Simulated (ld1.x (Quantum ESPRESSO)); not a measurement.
**Building the PAW potential for americium (PBE, scalar-relativistic).**

ld1.x (Quantum ESPRESSO) 7.5 input, shortened:

```
&input
   title='Am', zed=95., rel=1, dft='PBE', iswitch=3,
   config='[Rn] 5f7 6d0 7s2 7p0'
 /
 &inputp
   pseudotype=3, lpaw=.true., tm=.true., lloc=-1, rcloc=2.80,
   nlcc=.true., new_core_ps=.true., rcore=1.70,
   which_augfun='PSQ', rmatch_augfun_nc=.true.
 /
6
6S  1  0   2.00   0.00  2.15  2.85  0.0
7S  2  0   2.00   0.00  2.15  2.85  0.0
6P  2  1   6.00   0.00  2.60  3.05  0.0
7P  3  1   0.00   0.00  2.60  3.05  0.0
6D  3  2   0.00   0.00  2.95  3.80  0.0
6D  3  2   0.00   0.35  2.95  3.80  0.0
 &test
   configts(1)='6s2 6p6 6d0 7s2 7p0'
 /
```

All-electron outer shells of the reference configuration (PBE, scalar-relativistic, ld1.x):

```json
{"shell": "5d", "level (eV)": "-111.16", "outermost node (bohr)": "0.41", "outermost maximum (bohr)": "0.75"}
{"shell": "6s", "level (eV)": "-50.82", "outermost node (bohr)": "0.73", "outermost maximum (bohr)": "1.26"}
{"shell": "6p", "level (eV)": "-22.86", "outermost node (bohr)": "0.83", "outermost maximum (bohr)": "1.52"}
{"shell": "7s", "level (eV)": "-3.88", "outermost node (bohr)": "1.66", "outermost maximum (bohr)": "3.43"}
{"shell": "5f", "level (eV)": "-2.53", "outermost node (bohr)": "0.41", "outermost maximum (bohr)": "0.96"}
{"shell": "6d", "level (eV)": "-1.18", "outermost node (bohr)": "1.01", "outermost maximum (bohr)": "2.45"}
{"shell": "7p", "level (eV)": "-0.94", "outermost node (bohr)": "2.15", "outermost maximum (bohr)": "5.12"}
```

Calculated quality:

- Configuration tests: test run stopped at test 1 of 7 (negative rho)
- Lowest eigenvalue of the overlap operator: -6.19 (p channel); it is negative, so in a basis up to 400 Ry S is not positive definite and the file is unfit for use
- Density cutoff estimated by the generator: 57 Ry

The ghost test of this file was not conclusive. Its overlap operator is not positive definite in a basis up to 400 Ry (lowest eigenvalue s -0.06, p -6.19), so the file is unfit for use: the generalised eigenproblem breaks down once the basis is large enough, and its test numbers describe a broken file.

Generation and tests took about 1.9 s on one core of a shared server CPU.
